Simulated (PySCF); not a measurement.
# Cm³⁺ (curium, charge +3) across methods

[Rn] 5f7, high-spin 8S determinant. Computed with PySCF 2.14 in ANO-RCC-VTZP (9s8p6d4f2g1h, 120 functions), with the spin-free X2C one-electron Hamiltonian (Gaussian nucleus).

```tsv
method	E (hartree)	mean ε 6p α (eV)	mean ε 6p β (eV)	mean ε 5f α (eV)	Σ⟨r²⟩ (bohr²)	⟨S²⟩
PBE0	-31231.91	-53.071	-49.792	-34.352	49.98	15.754
PBE	-31232.78	-51.029	-48.110	-32.119	50.15	15.753
r2SCAN	-31231.84	-51.812	-48.608	-32.408	50.02	15.755
LDA	-31214.75	-51.257	-48.538	-32.251	50.17	15.753
```

Problem. Estimate the same row for UHF.

Solution. E (hartree) = -31223.40078; mean ε 6p α (eV) = -58.169; mean ε 6p β (eV) = -53.339; mean ε 5f α (eV) = -40.124; Σ⟨r²⟩ (bohr²) = 49.85; ⟨S²⟩ = 15.760.

Spin-orbit coupling, which splits the p, d and f shells strongly at this Z, is absent.

Cost: 5 timed runs behind this needed 1.7 to 8.8 s of wall time each (median 4.3 s), on 2 threads of Arm Neoverse V1. The hosts were shared, so the times are rough. Work shared with other runs, such as the integrals, isn't counted.
